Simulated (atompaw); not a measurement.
# An all-electron radial function and its pseudo partner (americium)

Columns: radius, all-electron u(r) and pseudo u(r) of the 5f shell (level -5.99 eV) of americium in the configuration [Xe] 4f14 5d10 5f6 6s2 6p6 6d1 7s2 7p0; PBE, scalar-relativistic, PAW (atompaw) scheme, atompaw 4.2.0.5.

```tsv
r (bohr)	all-electron	pseudo
0.115	-0.2491	0.0003
0.231	-0.4792	0.0041
0.346	-0.2260	0.0195
0.462	0.1925	0.0564
0.577	0.5490	0.1216
0.692	0.7843	0.2165
0.808	0.9080	0.3354
0.923	0.9486	0.4621
1.038	0.9370	0.5790
1.154	0.8944	0.6689
1.269	0.8362	0.7176
1.385	0.7705	0.7227
1.500	0.7039	0.6912
1.615	0.6390	0.6377
1.731	0.5772	0.5772
1.846	0.5204	0.5204
1.962	0.4679	0.4679
2.077	0.4207	0.4207
2.192	0.3782	0.3782
2.308	0.3398	0.3398
2.423	0.3056	0.3056
2.538	0.2751	0.2751
2.654	0.2477	0.2477
2.769	0.2234	0.2234
2.885	0.2015	0.2015
3.000	0.1822	0.1822
```

Task: How many radial nodes do the two functions have?

Result: The all-electron 5f function has n − l − 1 = 1; the pseudo-wave has 0, since the states of the same l below it are removed with the core.

Task: At about which radius was the pseudo-wave matched?

Result: 1.75 bohr, where the columns begin to agree (steps of 0.12 bohr).

Task: Where does each function peak?

Result: Outermost all-electron maximum near 0.92 bohr, pseudo maximum near 1.39 bohr (to the table’s step).

Task: Is the pseudo-wave norm-conserving?

Result: No, it belongs to a PAW set: the norm inside the radius is not constrained, and the difference is carried by the augmentation charge.

Timing: the atompaw run behind this needed 11 s on one thread (processor not recorded).
